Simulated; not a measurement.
The neptunium ion Np+, 92 electrons, occupied as [Rn] 5f4 6d1 7s1. Method: scalar-relativistic Kohn-Sham, PBE, spin-polarised, spherical densities, finite nucleus; open shells are filled with parallel spins first (spin-orbit coupling, left out, can overturn this in heavy ions); Fermi nuclear charge, rms radius 5.7436 fm; computed with a radial shooting solver on a logarithmic mesh with Libxc functionals. Some entries of the table are withheld. Estimate them.

orbital,occ.,eigenvalue (Ry),r(max) (bohr),<1/r> (bohr^-1)
1s up,1,-8748.586,0.007973,125.0
1s down,1,-8748.585,0.007973,125.0
2s up,1,-1643.183,0.04752,29.47
2s down,1,-1643.181,0.04752,29.47
2p up,3,-1361.101,0.04071,24.49
2p down,3,-1361.099,0.04071,24.49
3s up,1,-416.7978,0.1346,10.86
3s down,1,-416.7697,0.1346,10.86
3p up,3,-338.6533,0.1375,9.458
3p down,3,-338.6240,0.1375,9.458
3d up,5,-271.7299,0.1125,8.764
3d down,5,-271.7067,0.1125,8.765
4s up,1,-107.2953,0.2994,4.742
4s down,1,-107.2761,0.2995,4.742
4p up,3,-81.76155,0.3205,4.163
4p down,3,-81.74547,0.3205,4.163
4d up,5,-56.37304,0.3234,3.761
4d down,5,-56.35534,0.3235,3.760
4f up,7,-29.61028,0.2804,3.418
4f down,7,-29.58247,0.2805,3.418
5s up,1,-24.39151,0.6210,2.144
5s down,1,-24.29675,0.6204,2.148
5p up,3,-16.46677,0.6905,1.847
5p down,3,-16.34059,0.6895,1.852
5d up,5,-8.19850,0.7796,1.534
5d down,5,-8.03872,0.7775,1.540
6s up,1,-4.18197,1.317,0.9187
6s down,1,-3.99824,1.319,0.9151
6p up,3,-2.27451,1.575,0.7281
6p down,3,-2.11058,1.580,0.7234
5f up,4,-0.83016,1.020,(1)
7s up,1,-0.73252,3.236,(2)
5f down,0,-0.64903,1.016,(3)
6d up,1,-0.62644,2.293,(4)
7s down,0,-0.60673,3.280,(5)
6d down,0,-0.49110,2.311,(6)

Answer. 
(1) 5f up <1/r> (bohr^-1): 0.9650
(2) 7s up <1/r> (bohr^-1): 0.3441
(3) 5f down <1/r> (bohr^-1): 0.9594
(4) 6d up <1/r> (bohr^-1): 0.4440
(5) 7s down <1/r> (bohr^-1): 0.3402
(6) 6d down <1/r> (bohr^-1): 0.4361

The run behind this took 0.35 s of wall time on one thread of Arm Neoverse V2. The host was shared with other jobs, which can slow a run.
